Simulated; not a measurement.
The numbers below are computed, except where a source is named.
Problem. Coulomb parameter of the 6d shell of the bohrium ion Bh3+ in the model configuration [Rn] 5f14 6d2.5 7p1.5, as a second difference U = [E(n + 0.5) + E(n - 0.5) - 2 E(n)] / (0.5)^2 with all orbitals relaxed. "Bare": the charge of the atom changes with n. "Screened": the 7p shell takes up the change at fixed total charge, which measures U(6d,6d) + U(7p,7p) - 2 U(6d,7p). Code: a radial shooting solver on a logarithmic mesh with Libxc functionals. Model: scalar-relativistic Kohn-Sham, BLYP, spin-unpolarised, spherical densities, finite nucleus; Fermi nuclear charge, rms radius 5.97 fm (estimated from 0.836 A^(1/3) + 0.57 fm). Estimate both.

Solution. U(bare) = 11.168 eV, U(screened by 7p) = 1.526 eV, against the Slater integral F0(6d,6d) = 13.362 eV with frozen orbitals.

Timing: 5 timed runs behind this took 0.21 s of wall time each, on one thread (processor not recorded).
